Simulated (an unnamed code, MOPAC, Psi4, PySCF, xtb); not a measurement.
Pair of molecules: GeH4 (SMILES [GeH4]) (first 5 atoms) with C2H6O (SMILES COC); geometry from B3LYP-D3(BJ)/def2-TZVP.
(charge 0, multiplicity 1):
```
atom    x (Å)    y (Å)    z (Å)
----  -------  -------  -------
Ge     0.2755   0.0049   0.6678
H     -0.1896  -1.4293   0.9469
H     -0.7187   1.0111   1.2663
H      0.3199   0.2217  -0.8582
H      1.6785   0.2426   1.2390
C      0.4901   0.8887   4.3430
O      0.1039  -0.3503   3.7891
C     -1.2405  -0.6740   4.0701
H      0.3997   0.8813   5.4365
H     -0.1206   1.7102   3.9468
H      1.5309   1.0562   4.0712
H     -1.4128  -0.7553   5.1507
H     -1.4488  -1.6342   3.6014
H     -1.9258   0.0802   3.6622
```

```csv
level,interaction energy (kcal/mol),cost
PM3,4.43,-
PM6,0.59,-
PM7,-1.97,-
GFN1-xTB,-8.93,-
GFN2-xTB,-5.56,-
HF/STO-3G (no counterpoise),0.04,-
HF/3-21G (no counterpoise),-4.52,-
HF/6-31G* (no counterpoise),-0.56,-
HF/aug-cc-pVDZ,0.42,-
HF/aug-cc-pVTZ,0.45,-
SVWN5/def2-TZVPPD,-3.99,×0.8
PBE/def2-TZVPPD,-0.82,×1
PBE-D4/def2-TZVPPD,-2.69,×1
BLYP/def2-TZVPPD,0.97,×1
BP86/6-31G* (no counterpoise),-0.47,-
revPBE/def2-TZVPPD,1.24,×0.9
revPBE-D3(BJ)/def2-TZVPPD,-2.32,×0.9
r2SCAN/def2-TZVPPD,-1.92,×2
B3LYP/3-21G (no counterpoise),-5.44,-
B3LYP/6-31G*,0.63,-
B3LYP/6-31G* (no counterpoise),-1.10,-
B3LYP/def2-TZVPPD,0.14,×2
B3LYP-D3(BJ)/def2-TZVPPD,-2.76,×2
PBE0/def2-TZVPPD,-0.91,×2
PBE0-D3(BJ)/def2-TZVPPD,-2.62,×2
PBE0-D4/def2-TZVPPD,-2.62,×2
M06-2X/6-31G* (no counterpoise),-4.55,-
M06-2X/def2-TZVPPD,-3.30,-
CAM-B3LYP/def2-TZVPPD,-0.91,×2
CAM-B3LYP-D3(BJ)/def2-TZVPPD,-2.66,×2
CAM-B3LYP-D4/def2-TZVPPD,-2.70,×2
wB97X-V/def2-TZVPPD,-2.72,×3
wB97M-V/def2-TZVPPD,-2.87,×4
B2PLYP-D3(BJ)/def2-TZVPPD,-2.52,×3
B2PLYP-D4/def2-TZVPPD,-2.43,×3
MP2/6-31G*,-0.60,-
MP2/aug-cc-pVDZ,-2.42,×1
"MP2/CBS(aug-cc-pVDZ, aug-cc-pVTZ)",-2.93,×3
SCS-MP2/aug-cc-pVTZ,-2.04,-
SAPT0/aug-cc-pVDZ,-3.02,-
```

The rows run from -8.93 (GFN1-xTB) to 4.43 kcal/mol (PM3). The dispersion term adds -1.87 in PBE-D4, -3.56 in revPBE-D3(BJ), -2.90 in B3LYP-D3(BJ). The 11 functionals in def2-TZVPPD without D3 or D4 span 5.23, from SVWN5 to revPBE.

Monomers are frozen at their geometry in the pair; levels with a basis set take the counterpoise correction. Rows marked so take none.

Cores are frozen in the correlated methods. Filled d and f shells under p-block atoms count as core. CBS(a, b) extrapolates the correlation energy as X⁻³ and adds the Hartree–Fock energy of set b. Rows in 3-21G, 6-31G*, STO-3G carry no dispersion term and start afresh at each structure (6-31G* with six Cartesian d functions); the Pople sets are all-electron and without relativity. MP2/6-31G* freezes PySCF's default core, which leaves 3d correlated. The state reached by PM3, PM6, PM7 isn't checked; PM7 holds dispersion and hydrogen-bond terms.

The values were computed with the unnamed code with Gaussian orbitals; MOPAC for PM3, PM6, PM7 (differences of heats of formation); Psi4 for SAPT; PySCF for 3-21G rows, 6-31G* rows, M06-2X, STO-3G rows, the dispersion terms; xtb for the GFN methods.

Costs are rough ratios of core time to PBE/def2-TZVPPD (about 20 s over the structures, on one shared machine); a dash marks a level with no comparable run of its own.
